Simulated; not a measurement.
Results of a calculation; reference values are marked as such.
Trend from Be+ to Ra+: ionisation energy by Delta-SCF between NIST ground configurations, and size. Code: a radial shooting solver on a logarithmic mesh with Libxc functionals. Model: Dirac Kohn-Sham, PBE, spin-unpolarised, spherical densities, finite nucleus; Fermi nuclear charge, rms radius of each element as measured or else 0.836 A^(1/3) + 0.57 fm.

[
 {"species": "Be+", "configuration": "[He] 2s1", "IE (eV)": "17.948", "NIST (eV)": "18.211", "kind": "exp.", "r at 0.001 e/bohr^3 (bohr)": "3.46"},
 {"species": "Mg+", "configuration": "[Ne] 3s1", "IE (eV)": "15.025", "NIST (eV)": "15.035", "kind": "exp.", "r at 0.001 e/bohr^3 (bohr)": "3.81"},
 {"species": "Ca+", "configuration": "[Ar] 4s1", "IE (eV)": "11.820", "NIST (eV)": "11.872", "kind": "exp.", "r at 0.001 e/bohr^3 (bohr)": "4.30"},
 {"species": "Sr+", "configuration": "[Kr] 5s1", "IE (eV)": "11.005", "NIST (eV)": "11.030", "kind": "exp.", "r at 0.001 e/bohr^3 (bohr)": "4.47"},
 {"species": "Ba+", "configuration": "[Xe] 6s1", "IE (eV)": "9.978", "NIST (eV)": "10.004", "kind": "exp.", "r at 0.001 e/bohr^3 (bohr)": "4.71"},
 {"species": "Ra+", "configuration": "[Rn] 7s1", "IE (eV)": "10.123", "NIST (eV)": "10.147", "kind": "exp.", "r at 0.001 e/bohr^3 (bohr)": "4.78"}
]

Reference values: NIST Atomic Spectra Database (exp. = measured, semi-emp. = semi-empirical, theory = theoretical value adopted there). Spin polarisation and multiplet splitting are left out, so open shells lie too high by an amount that depends on their filling.

Beside tabulated values, note that spin-unpolarised runs miss the spin-polarisation part of the exchange energy of open shells.

Cost: 12 timed runs behind this needed 0.02 to 0.16 s of wall time each (median 0.07 s), on one thread (processor not recorded).
